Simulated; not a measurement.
`C[Se][Hf]([Cl])([Cl])[Cl]` + `CO[SiH3]` → `[SiH3][O][Hf]([Cl])([Cl])[Cl]` + `C[Se]C`  (redistribution)

Gas-phase electronic energies from the program, PBE0-D4/def2-TZVP geometries. CBS: MP2 limit from def2 TZ/QZ plus the TZ coupled-cluster correction, frozen cores. Functionals use def2-TZVPP. Elements past krypton have def2 core potentials. For Hf, Se outer-core shells are correlated without core-valence functions, which leaves a few kJ/mol of doubt a bond. Scalar relativity is left out up to krypton. Each species was taken in one conformer, which may not be the lowest.

`C[Se][Hf]([Cl])([Cl])[Cl]`:

Z-matrix (Å, degrees):
```
C
Hf 1 3.131
Se 1 1.975 2 53.5
H 1 1.094 2 59.9 3 -179.7
H 1 1.087 2 124.4 3 -87.3
H 1 1.087 2 124.1 3 87.5
Cl 2 2.318 1 146.1 3 -0.1
Cl 2 2.332 1 86.9 3 125.3
Cl 2 2.332 1 86.9 3 -125.3
```

`CO[SiH3]`:

Cartesian coordinates in Å:
```
C 0.194 0.591 1.211
O -0.675 -0.158 0.394
Si -0.279 -0.601 -1.137
H 1.138 0.062 1.385
H -0.295 0.752 2.173
H 0.418 1.569 0.769
H -1.430 -1.370 -1.662
H 0.952 -1.440 -1.145
H -0.023 0.595 -1.988
```

`[SiH3][O][Hf]([Cl])([Cl])[Cl]`:

```xyz
9

Si    0.752    1.386    0.963
O     0.078    0.149    0.103
Hf   -0.693   -1.277   -0.887
Cl    0.949   -2.897   -1.248
Cl   -2.460   -2.166    0.353
Cl   -1.466   -0.429   -2.920
H     0.914    2.557    0.068
H     2.072    0.948    1.476
H    -0.147    1.728    2.093
```

`C[Se]C`:

Cartesian coordinates in Å:
```
C 0.009 -1.076 0.976
Se 1.271 -0.160 -0.179
C 0.004 1.074 -0.978
H -0.436 -0.376 1.683
H 0.569 -1.833 1.523
H -0.766 -1.560 0.383
H -0.771 0.528 -1.514
H -0.441 1.710 -0.213
H 0.561 1.693 -1.681
```

| level | ΔE (kcal/mol) |
| --- | --- |
| PBE-D4 | -27.7 |
| PBE0-D4 | -28.2 |
| LC-ωPBE | -32.3 |
| HF/def2-TZVPP | -33.5 |

(1) What does CCSD(T)/CBS give? (An estimate is asked.)

Largest T1 diagnostic among the species: 0.014.

Results:

(1) The calculation gave: -29.5 kcal/mol. The listed levels differ from it by 1.8, 1.3, -2.8, -4.0 kcal/mol.

In def2-TZVPP, CCSD(T) changes the Hartree–Fock value by +3.3 kcal/mol (the triples alone add +1.2 kcal/mol) and MP2 changes it by +3.8 kcal/mol. Leaving LDA and LC-ωPBE aside and taking each functional with its dispersion term where it has one, the values, not all of them listed here, spread over 3.9 kcal/mol, from CAM-B3LYP-D4 to PBE-D4. LDA lies +2.7 kcal/mol from PBE without D4.

CCSD(T)/CBS has its own doubt, a few kJ/mol and more with outer-core shells, so smaller differences from it don't rank the levels.

Wall-clock times of runs on species here (9 atoms): PBE-D4/def2-TZVPP single point (4 runs), 1.4 to 33 s each on 2 threads, plus one NVIDIA H100 GPU for one of the runs; B3LYP-D4/def2-TZVPP single point (4 runs), 3.3 s to 2.8 min each on 2 threads, plus one NVIDIA H100 GPU for one of the runs; LC-wPBE/def2-TZVPP single point (2 runs), 5.5 to 54 s each on 2 threads, plus one NVIDIA H100 GPU for one of the runs; PBE0-D4/def2-TZVP vibrational analysis (3 runs), 72 to 87 s each on 2 threads, plus one NVIDIA H100 GPU for one of the runs. The processor was AMD EPYC 7R13 (where recorded). Some hosts and some GPUs were shared, so the times are rough. The program was a development build.
